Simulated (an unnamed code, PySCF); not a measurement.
Breaking the O2–H3 bond in H2O2Sn (SMILES [OH][Sn][OH]) (multiplicity 1 held, fragments rigid). Energies count from the point at 0.966 Å.
Geometry at that point (charge 0, multiplicity 1):
```xyz
5

Sn    -0.0345    -0.0077     0.3736
O      0.5521     1.4446    -0.8426
H      0.5427     1.1769    -1.7709
O     -0.3244    -1.2738    -1.1536
H     -0.6369    -2.1588    -0.9385
```

```
level                                     energy at R = 3.092 Å (kJ/mol)  cost
----------------------------------------  ------------------------------  ----
U-HF/def2-TZVPP                                                    369.5     -
R-PBE/def2-TZVPP                                                   596.6    ×1
U-r2SCAN/def2-TZVPP                                                495.7     -
R-B3LYP/LANL2DZ                                                    649.3     -
U-B3LYP/def2-TZVPP                                                 501.7     -
R-wB97X-V/def2-TZVPP                                               770.1    ×2
R-MP2/def2-TZVPP                                                   602.8     -
R-SCS-MP2/def2-TZVPP                                               572.3     -
U-SCS-MP2/def2-TZVPP                                               531.5     -
U-CCSD/def2-TZVPP                                                  508.2     -
R-CCSD(T)/def2-TZVPP                                               466.5    ×8
FIC-NEVPT4(SD) on CASSCF(4,3)/def2-TZVPP                           517.4     -
FIC-MRCISD on CASSCF(4,3)/def2-TZVPP                               499.8     -
FIC-MRCISD+Q on CASSCF(4,3)/def2-TZVPP                             509.3     -
```

The rows run from 369.5 (U-HF/def2-TZVPP) to 770.1 kJ/mol (R-wB97X-V/def2-TZVPP). R-CCSD(T), at 466.5 kJ/mol, lies below the multireference rows (499.8 to 517.4 kJ/mol) because coupled cluster with perturbative triples on a closed-shell reference breaks down this far out: that value is a failure of the method, not the bond's true energy.

Restricted levels (R-, RO-) in cc, def2 and unpolarised 6-31G sets keep to the state of the molecule at rest. Unrestricted levels (U-) break spin symmetry where that is lower. Active spaces are followed from a long bond inwards. Curves can end on different states.

Correlated levels freeze the cores. Filled d and f shells under p-block atoms count as core. Rows in LANL2DZ carry no dispersion term and start afresh at each structure. LANL2DZ brings its own core potentials from Na on.

Doubts at one or more of the structures used: a spin-contaminated determinant (U-HF/def2-TZVPP, U-r2SCAN/def2-TZVPP, U-B3LYP/def2-TZVPP, U-SCS-MP2/def2-TZVPP, U-CCSD/def2-TZVPP); a restricted determinant that unrestricted orbitals would lower (R-PBE/def2-TZVPP, R-wB97X-V/def2-TZVPP, R-MP2/def2-TZVPP, R-SCS-MP2/def2-TZVPP, R-CCSD(T)/def2-TZVPP); other coupled-cluster roots lie near (R-CCSD(T)/def2-TZVPP); T1 above 0.05 (R-CCSD(T)/def2-TZVPP); active orbitals that take no part (FIC-NEVPT4(SD) on CASSCF(4,3)/def2-TZVPP, FIC-MRCISD on CASSCF(4,3)/def2-TZVPP, FIC-MRCISD+Q on CASSCF(4,3)/def2-TZVPP).

Codes used: the unnamed code with Gaussian orbitals; PySCF for LANL2DZ rows. Each number belongs to the level named beside it. In def2 rows elements past Kr take small-core potentials, without spin–orbit coupling.

Costs are rough ratios of core time to R-PBE/def2-TZVPP (about 4 s over the structures, on one shared machine); a dash marks a level with no comparable run of its own.
